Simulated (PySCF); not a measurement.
Bonds: Zn1-C2 1.934 Å, Zn1-C6 2.009 Å, C6-F7 1.349 Å, C6-F8 1.349 Å, C6-F9 1.349 Å. C2 carries H3, H4, H5.

Level of theory: geometry from PBE0-D3(BJ)/def2-SVP, shielding tensors at B3LYP/pcSseg-1 (pcSseg-2 on Zn) (GIAO), in PySCF 2.14.0 with density-fitted response routines (non-relativistic, no solvent model, single conformer, equivalent nuclei averaged).

Scale: ¹³C (179.24 ppm), ¹H (31.38 ppm) vs TMS; ¹⁹F (171.94 ppm) against CFCl3 (reference shieldings calculated alike).

```csv
atoms,nucleus,count,δ (ppm)
H3/H4/H5,¹H,3,-0.07
C2,¹³C,1,?
C6,¹³C,1,?
F7/F8/F9,¹⁹F,3,-59.3
```

Q: Complete the table.

A: 
- C6: 140.8 ppm, carbon bonded to 3 F, Zn
- C2: -13.4 ppm, carbon bonded to Zn, 3 H

Shifts are as computed, not scaled to solution data. Of 1211 compounds with measured shifts, 218 miss one by over three times the rms of a fit or turn the order of signals round; such compounds aren't used in these exercises. Unscaled 19F shifts against computed CFCl3 carry errors that often reach 10 to 50 ppm.

Time and hardware: the B3LYP/pcSseg-1 Zn:pcSseg-2 NMR shielding run behind this (9 atoms in its input) took 16 s (wall time) on one thread of Intel Xeon at 2.6 GHz, with a peak memory of 1 GiB. The host was shared, so the time is rough.
